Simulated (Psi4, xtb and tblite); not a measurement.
Two geometries of Sn(tBu)(NMe2)3, C10H27N3Sn, SMILES C[N](C)[Sn]([N](C)C)([N](C)C)[C](C)(C)C, singlet, relaxed at GFN2-xTB with one dihedral held; other torsions can differ between them too.

Structure A

```
41

C      2.4602     0.7762    -1.9533
N      2.1409     0.6022    -0.5575
C      2.7797     1.6272     0.2303
Sn     0.0267     0.2296    -0.1532
N     -1.4226     1.6277    -1.0003
C     -1.3047     1.8209    -2.4251
C     -1.5587     2.9014    -0.3372
N     -0.2336    -1.3300    -1.5782
C      0.6919    -2.4369    -1.5121
C     -1.5791    -1.8090    -1.7934
C     -0.4494    -0.4279     2.1066
C     -1.3914     0.5787     2.7269
C     -1.1095    -1.7831     1.9813
C      0.8592    -0.5226     2.8574
H      3.5286     0.5843    -2.0938
H      1.8964     0.0640    -2.5506
H      2.2522     1.7918    -2.3152
H      2.5004     1.5233     1.2763
H      3.8643     1.5056     0.1493
H      2.5334     2.6446    -0.1023
H     -2.2552     2.2093    -2.8045
H     -1.0981     0.8700    -2.9096
H     -0.5184     2.5383    -2.6945
H     -2.4934     3.3671    -0.6646
H     -0.7420     3.5983    -0.5693
H     -1.6041     2.7610     0.7401
H      1.6863    -2.0694    -1.2722
H      0.4010    -3.1925    -0.7705
H      0.7238    -2.9283    -2.4893
H     -1.8841    -2.5655    -1.0591
H     -1.6349    -2.2677    -2.7854
H     -2.2758    -0.9754    -1.7543
H     -0.9162     1.5519     2.8290
H     -2.2941     0.6855     2.1292
H     -1.6812     0.2389     3.7238
H     -0.4420    -2.5019     1.5114
H     -2.0257    -1.7195     1.3983
H     -1.3658    -2.1611     2.9730
H      0.6844    -0.9644     3.8407
H      1.5712    -1.1503     2.3256
H      1.3008     0.4602     3.0035
```

Structure B

```
41

C     -2.4966     0.7644    -1.9446
N     -2.1783     0.4629    -0.5706
C     -2.9130     1.3296     0.3166
Sn    -0.0453     0.2135    -0.1727
N      1.3583     1.6997    -0.9144
C      1.2434     2.0089    -2.3186
C      1.4950     2.9104    -0.1433
N      0.3225    -1.2603    -1.6571
C     -0.5549    -2.4078    -1.6750
C      1.6958    -1.6685    -1.8396
C      0.5038    -0.4300     2.0602
C     -0.1880    -1.7556     2.2906
C      0.0321     0.6139     3.0487
C      2.0096    -0.5741     2.0856
H     -3.5449     0.5073    -2.1254
H     -1.8727     0.1652    -2.6037
H     -2.3646     1.8262    -2.1915
H     -2.6492     1.1139     1.3498
H     -3.9823     1.1358     0.1873
H     -2.7424     2.3970     0.1225
H      2.1893     2.4398    -2.6612
H      1.0533     1.0960    -2.8778
H      0.4473     2.7340    -2.5327
H      2.4266     3.4066    -0.4322
H      0.6747     3.6227    -0.3045
H      1.5488     2.6733     0.9175
H     -1.5713    -2.0938    -1.4535
H     -0.2564    -3.1840    -0.9585
H     -0.5321    -2.8520    -2.6745
H      2.0138    -2.4315    -1.1166
H      1.8060    -2.0953    -2.8409
H      2.3488    -0.8039    -1.7536
H      0.1576    -2.5045     1.5815
H     -1.2672    -1.6583     2.1916
H      0.0319    -2.1172     3.2970
H      0.4798     1.5840     2.8471
H     -1.0500     0.7165     3.0271
H      0.3218     0.3128     4.0579
H      2.3316    -0.8971     3.0777
H      2.4999     0.3693     1.8577
H      2.3429    -1.3169     1.3645
```

Question: Which is lower in energy at the level Psi4 1.11 with PBE0-D3(BJ)/def2-SVP, def2 effective core potentials past Kr // GFN2-xTB, and by how much?

Answer: B is lower, by 6.36 kJ/mol (dihedral N2–Sn4–C11–C12: 120° in A, 60° in B).

E(B) − E(A) in kJ/mol at the other levels, on the same two geometries: GFN2-xTB (xtb and tblite) -1.70; PBE0/def2-SVP, def2 effective core potentials past Kr // GFN2-xTB (Psi4) -6.53; PBE/def2-SVP, def2 effective core potentials past Kr // GFN2-xTB (Psi4) -5.39; PBE-D3(BJ)/def2-SVP, def2 effective core potentials past Kr // GFN2-xTB (Psi4) -5.07.
